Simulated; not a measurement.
Consider the formal hydrolysis of a C–F bond: `FCC[SiH2]Cl` + H₂O → `OCC[SiH2]Cl` + H–F.

Calculated with an electronic-structure code (gas phase, PBE0-D4/def2-TZVP geometries, no zero-point term in ΔE). CBS: MP2 limit from def2 TZ/QZ plus the TZ coupled-cluster correction, frozen cores. This one scheme is used for every species. DFT in def2-TZVPP. B3LYP here is the variant with VWN-RPA as its local correlation; programs differ in this. One conformer a species, not always the lowest.

(1) Is it downhill or uphill in electronic energy at CCSD(T)/CBS, and by how much? (An estimate is asked.)

(2) What do these levels give: PBE0-D4, B3LYP-D4, B2PLYP, HF/def2-TZVPP, MP2/def2-TZVPP, CCSD(T)/def2-TZVPP? (Best estimate.)

Largest T1 diagnostic among the species: 0.010.

Answers

(1) The program gave: Uphill: ΔE = +4.4 kJ/mol.

(2) The calculation gave: PBE0-D4 5.4, B3LYP-D4 10.1, B2PLYP 8.7, HF/def2-TZVPP 14.7, MP2/def2-TZVPP 0.9, CCSD(T)/def2-TZVPP 4.6 kJ/mol.

In def2-TZVPP, CCSD(T) changes the Hartree–Fock value by −10.1 kJ/mol (the triples alone add −1.2 kJ/mol) and MP2 changes it by −13.8 kJ/mol.

Wall-clock times of runs on species here (2 to 12 atoms): PBE0-D4/def2-TZVP vibrational analysis (3 runs), 0.8 s to 3.6 min each; CCSD(T)/def2-TZVPP single point (4 runs), 0.25 s to 4.9 min each. They ran on 2 to 4 threads of Arm Neoverse N1 or Arm Neoverse V1 (where recorded). Some hosts were shared with other jobs. The program was a development build.
